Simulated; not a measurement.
`B[SiH](Cl)[SnH3]` + H₂ → `B[SiH2]Cl` + `[SnH4]` at 700 K and 1 bar (hydrogenolysis of the Si–Sn bond).

Calculated with an electronic-structure code (gas phase, PBE0-D4/def2-TZVP geometries, no zero-point term in ΔE). CBS: MP2 limit from def2 TZ/QZ plus the TZ coupled-cluster correction, frozen cores. This one scheme is used for every species. Elements past krypton have def2 core potentials. For Sn outer-core shells are correlated without core-valence functions, which leaves a few kJ/mol of doubt a bond.

```tsv
species	CCSD(T)/CBS energy (Eh)	H − E (kJ/mol)	S (J/(mol·K))
`B[SiH](Cl)[SnH3]`	-991.28328	221.8	519.1
H₂	-1.17544	46.8	155.3
`B[SiH2]Cl`	-776.05948	156.8	388.5
`[SnH4]`	-216.39156	106.0	282.9
```

H − E and S are ideal-gas, rigid-rotor, harmonic terms from PBE0-D4/def2-TZVP, for one conformer and one mirror image of each species. For small species the MP2-based limit differs from directly extrapolated CCSD(T) by up to some mEh (0.8 for H₂); such offsets cancel only in part. 1 Eh = 2625.50 kJ/mol, R = 8.31446 J/(mol·K).

By hand: ΔE, ΔH, ΔS and ΔG.

ΔE = (-776.05948) + (-216.39156) − (-991.28328) − (-1.17544) = 0.00768 Eh = 20.2 kJ/mol. Δ(H − E) = 156.8 + 106.0 − 221.8 − 46.8 = -5.8, so ΔH = 14.4 kJ/mol. ΔS = 388.5 + 282.9 − 519.1 − 155.3 = -3.0 J/(mol·K). ΔG = 14.4 − 700 × (-3.0)/1000 = 16.5 kJ/mol.

By hand: the equilibrium constant, and the temperature at which ΔG would vanish if ΔH and ΔS stayed fixed.

log₁₀ K = −ΔG/(RT ln 10) = -1.2. ΔH and −TΔS have one sign here, so there is no such temperature.

The number of gas molecules stays the same, so ΔS is small and ΔH decides. A doubt of 5 kJ/mol in ΔE shifts log₁₀ K by 0.4 here. Other conformers and mirror images would add mixing entropy, several J/(mol·K) or more a flexible species. Modes under 60 cm⁻¹, often nearly free rotors, make the harmonic entropy too high. These are equilibria of isolated gas molecules and say nothing of rates. Largest T1 diagnostic: 0.013 (customary marks: 0.02 for closed shells, 0.045 for open ones).

ΔS is within the doubt of such terms, so its sign, and with it that verdict, could turn.

Wall-clock times of runs on species here (2 to 10 atoms): PBE0-D4/def2-TZVP relaxation (4 runs), 0.15 s to 3 min each; PBE0-D4/def2-TZVP vibrational analysis (4 runs), 0.15 s to 2 min each. They ran on 2 to 4 threads of AMD EPYC 7R13 or Arm Neoverse V2 (where recorded). Some hosts were shared, and the program was a development build.
